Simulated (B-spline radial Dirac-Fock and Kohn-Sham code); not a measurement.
# X-ray scattering factor of W⁴⁺

System: W⁴⁺, [Xe] 4f14 5d2, inside a Watson sphere of charge -4 and radius 1.6 Å (a model of the Madelung potential; inside it an electron's potential energy is raised by 36.0 eV).

Calculated with an atomic code on a B-spline grid, using Dirac-Fock densities. f₀ is the Fourier transform of the spherical electron density, S the Waller-Hartree incoherent function, and s = sin θ/λ. The electron scattering factor follows from the Mott-Bethe formula f_e = 0.023934 Å⁻¹·(Z − f₀)/s².

```csv
s (Å⁻¹),f₀,S,f_e (Å)
0,70.000,0.000,–
0.04,69.632,0.384,65.339
0.05,69.428,0.594,43.772
0.06,69.181,0.844,32.038
0.08,68.565,1.451,20.324
0.09,68.200,1.802,17.137
0.11,67.365,2.577,13.123
0.14,65.886,3.872,9.909
0.16,64.775,4.788,8.625
0.2,62.335,6.664,6.980
0.24,59.718,8.529,5.934
0.29,56.365,10.790,5.019
0.35,52.424,13.385,4.215
0.43,47.553,16.641,3.423
0.52,42.720,19.980,2.769
0.63,37.674,23.538,2.191
0.77,32.331,27.393,1.682
0.93,27.388,31.230,1.290
1.13,22.703,35.460,0.962
1.36,19.038,39.743,0.711
1.65,16.171,44.393,0.508
2.01,13.810,48.931,0.357
2.43,11.462,52.711,0.253
```

f₀ starts at the number of electrons, 70, and has fallen to half at s ≈ 0.70 Å⁻¹. The sum of ⟨r²⟩ over the electrons is 31.47 bohr². For an ion f_e diverges as s goes to zero, because of the net charge.
